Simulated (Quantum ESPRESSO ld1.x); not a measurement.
Question: No IV, 99 electrons, occupied as [Rn] 5f13. Calculated with ld1.x of Quantum ESPRESSO 7.5: Dirac Kohn-Sham, PBE, spin-unpolarised, spherical densities, point nucleus; open shells are shared between the two j in proportion to 2j + 1; speed of light set to 274.072 atomic units (2 times the physical value, a model run).

Spin-orbit splittings of the eigenvalues, e(l+1/2) - e(l-1/2), with zeta = 2 splitting/(2l+1) and mean radii in bohr:

shell  occ.  splitting (eV)  zeta (eV)  <r> j=l-1/2  <r> j=l+1/2
2p        6            1154      769.2      0.04888      0.05144
3p        6           268.2      178.8       0.1382       0.1426
3d       10           70.20      28.08       0.1228       0.1243
4p        6           72.95      48.64       0.3061       0.3144
4d       10               ?          ?       0.3072       0.3099
4f       14           5.434      1.553       0.2906       0.2919
5p        6           18.97      12.65       0.6402       0.6579
5d       10           3.918      1.567       0.7138       0.7205
5f       13          0.6966     0.1990       0.9507       0.9575
6p        6           2.846      1.898        1.549        1.604

Estimate the 4d splitting.

Answer: 17.70 eV (zeta = 7.078 eV).

Time and hardware: the run behind this needed 0.91 s (wall time) on one thread (processor not recorded).
